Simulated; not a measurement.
Hs3+, configuration [Rn] 5f13 6d3 7s1 7p2 (not the ground configuration).

Method: Dirac Kohn-Sham, PBE, spin-unpolarised, spherical densities, finite nucleus; open shells fill j = l - 1/2 first; Fermi nuclear charge, rms radius 5.97 fm (estimated from 0.836 A^(1/3) + 0.57 fm); computed with a radial shooting solver on a logarithmic mesh with Libxc functionals.

Energy parts (Ry):
part                        energy
total                  -85714.1079
kinetic                117688.3136
electron-nucleus      -232719.9105
Hartree                 30619.1677
exchange-correlation    -1301.6788

Orbitals (lengths in bohr, moments of r in powers of bohr; r(max) is where P^2 peaks; r(90%) holds 90 % of the orbital's charge):
[
 {"orbital": "1s1/2", "occ.": "2", "eigenvalue (Ry)": "-12753.37", "r(90%)": "0.0199", "r(max)": "0.005810", "<r>": "0.01052", "<r^4>": "7.873e-08", "small-component weight": "1.88e-01"},
 {"orbital": "2s1/2", "occ.": "2", "eigenvalue (Ry)": "-2548.087", "r(90%)": "0.0695", "r(max)": "0.03715", "<r>": "0.04319", "<r^4>": "9.693e-06", "small-component weight": "4.59e-02"},
 {"orbital": "2p1/2", "occ.": "2", "eigenvalue (Ry)": "-2478.338", "r(90%)": "0.0589", "r(max)": "0.02481", "<r>": "0.03387", "<r^4>": "5.157e-06", "small-component weight": "4.64e-02"},
 {"orbital": "2p3/2", "occ.": "4", "eigenvalue (Ry)": "-1829.222", "r(90%)": "0.0759", "r(max)": "0.03611", "<r>": "0.04655", "<r^4>": "0.00001386", "small-component weight": "3.59e-02"},
 {"orbital": "3s1/2", "occ.": "2", "eigenvalue (Ry)": "-677.6642", "r(90%)": "0.169", "r(max)": "0.1064", "<r>": "0.1139", "<r^4>": "0.0003470", "small-component weight": "1.61e-02"},
 {"orbital": "3p1/2", "occ.": "2", "eigenvalue (Ry)": "-643.9451", "r(90%)": "0.161", "r(max)": "0.09710", "<r>": "0.1056", "<r^4>": "0.0002824", "small-component weight": "1.61e-02"},
 {"orbital": "3p3/2", "occ.": "4", "eigenvalue (Ry)": "-488.3384", "r(90%)": "0.193", "r(max)": "0.1191", "<r>": "0.1282", "<r^4>": "0.0005761", "small-component weight": "1.30e-02"},
 {"orbital": "3d3/2", "occ.": "4", "eigenvalue (Ry)": "-435.4307", "r(90%)": "0.171", "r(max)": "0.09031", "<r>": "0.1095", "<r^4>": "0.0003495", "small-component weight": "1.29e-02"},
 {"orbital": "3d5/2", "occ.": "6", "eigenvalue (Ry)": "-407.6296", "r(90%)": "0.179", "r(max)": "0.09580", "<r>": "0.1158", "<r^4>": "0.0004208", "small-component weight": "1.22e-02"},
 {"orbital": "4s1/2", "occ.": "2", "eigenvalue (Ry)": "-191.4903", "r(90%)": "0.351", "r(max)": "0.2356", "<r>": "0.2446", "<r^4>": "0.006578", "small-component weight": "6.19e-03"},
 {"orbital": "4p1/2", "occ.": "2", "eigenvalue (Ry)": "-175.2139", "r(90%)": "0.349", "r(max)": "0.2300", "<r>": "0.2404", "<r^4>": "0.006392", "small-component weight": "6.11e-03"},
 {"orbital": "4p3/2", "occ.": "4", "eigenvalue (Ry)": "-131.5447", "r(90%)": "0.407", "r(max)": "0.2706", "<r>": "0.2822", "<r^4>": "0.01185", "small-component weight": "4.92e-03"},
 {"orbital": "4d3/2", "occ.": "4", "eigenvalue (Ry)": "-106.1109", "r(90%)": "0.405", "r(max)": "0.2566", "<r>": "0.2741", "<r^4>": "0.01140", "small-component weight": "4.69e-03"},
 {"orbital": "4d5/2", "occ.": "6", "eigenvalue (Ry)": "-98.78780", "r(90%)": "0.420", "r(max)": "0.2673", "<r>": "0.2855", "<r^4>": "0.01328", "small-component weight": "4.43e-03"},
 {"orbital": "4f5/2", "occ.": "6", "eigenvalue (Ry)": "-65.33844", "r(90%)": "0.405", "r(max)": "0.2198", "<r>": "0.2654", "<r^4>": "0.01127", "small-component weight": "4.08e-03"},
 {"orbital": "4f7/2", "occ.": "8", "eigenvalue (Ry)": "-63.21791", "r(90%)": "0.412", "r(max)": "0.2244", "<r>": "0.2708", "<r^4>": "0.01210", "small-component weight": "3.98e-03"},
 {"orbital": "5s1/2", "occ.": "2", "eigenvalue (Ry)": "-49.94364", "r(90%)": "0.687", "r(max)": "0.4720", "<r>": "0.4880", "<r^4>": "0.09875", "small-component weight": "2.28e-03"},
 {"orbital": "5p1/2", "occ.": "2", "eigenvalue (Ry)": "-42.83783", "r(90%)": "0.706", "r(max)": "0.4778", "<r>": "0.4977", "<r^4>": "0.1095", "small-component weight": "2.18e-03"},
 {"orbital": "5p3/2", "occ.": "4", "eigenvalue (Ry)": "-30.71193", "r(90%)": "0.824", "r(max)": "0.5554", "<r>": "0.5814", "<r^4>": "0.2033", "small-component weight": "1.70e-03"},
 {"orbital": "5d3/2", "occ.": "4", "eigenvalue (Ry)": "-20.33039", "r(90%)": "0.896", "r(max)": "0.5778", "<r>": "0.6206", "<r^4>": "0.2806", "small-component weight": "1.47e-03"},
 {"orbital": "5d5/2", "occ.": "6", "eigenvalue (Ry)": "-18.57203", "r(90%)": "0.933", "r(max)": "0.6005", "<r>": "0.6467", "<r^4>": "0.3310", "small-component weight": "1.37e-03"},
 {"orbital": "6s1/2", "occ.": "2", "eigenvalue (Ry)": "-10.73591", "r(90%)": "1.43", "r(max)": "0.9504", "<r>": "1.015", "<r^4>": "1.845", "small-component weight": "6.45e-04"},
 {"orbital": "6p1/2", "occ.": "2", "eigenvalue (Ry)": "-8.29319", "r(90%)": "1.55", "r(max)": "1.004", "<r>": "1.090", "<r^4>": "2.528", "small-component weight": "5.58e-04"},
 {"orbital": "5f5/2", "occ.": "6", "eigenvalue (Ry)": "-6.55039", "r(90%)": "1.18", "r(max)": "0.6610", "<r>": "0.7784", "<r^4>": "0.8556", "small-component weight": "9.38e-04"},
 {"orbital": "5f7/2", "occ.": "7", "eigenvalue (Ry)": "-6.20890", "r(90%)": "1.21", "r(max)": "0.6742", "<r>": "0.7969", "<r^4>": "0.9450", "small-component weight": "9.00e-04"},
 {"orbital": "6p3/2", "occ.": "4", "eigenvalue (Ry)": "-5.88990", "r(90%)": "1.87", "r(max)": "1.194", "<r>": "1.310", "<r^4>": "5.299", "small-component weight": "3.91e-04"},
 {"orbital": "6d3/2", "occ.": "3", "eigenvalue (Ry)": "-3.05524", "r(90%)": "2.43", "r(max)": "1.436", "<r>": "1.660", "<r^4>": "14.97", "small-component weight": "2.38e-04"},
 {"orbital": "6d5/2", "occ.": "0", "eigenvalue (Ry)": "-2.83912", "r(90%)": "2.56", "r(max)": "1.508", "<r>": "1.746", "<r^4>": "18.30", "small-component weight": "2.15e-04"},
 {"orbital": "7s1/2", "occ.": "1", "eigenvalue (Ry)": "-2.72138", "r(90%)": "3.22", "r(max)": "2.103", "<r>": "2.283", "<r^4>": "46.92", "small-component weight": "1.36e-04"},
 {"orbital": "7p1/2", "occ.": "2", "eigenvalue (Ry)": "-2.10221", "r(90%)": "3.67", "r(max)": "2.360", "<r>": "2.587", "<r^4>": "78.59", "small-component weight": "1.06e-04"},
 {"orbital": "7p3/2", "occ.": "0", "eigenvalue (Ry)": "-1.70663", "r(90%)": "4.31", "r(max)": "2.804", "<r>": "3.048", "<r^4>": "149.4", "small-component weight": "8.00e-05"}
]

The highest occupied level is 7p1/2 at -28.602 eV. The configuration is held as typed, so some empty levels lie below it. Summed over all electrons, <r^2> = 62.30 bohr^2, which gives a Langevin (diamagnetic) susceptibility term of -49.3 x 10^-6 cm^3/mol. The density falls to 0.001 e/bohr^3 at r = 4.11 bohr. The electron density at the nucleus is 2.46e+07 e/bohr^3.

Time and hardware: the calculation behind this needed 0.24 s of wall time on one thread (processor not recorded).
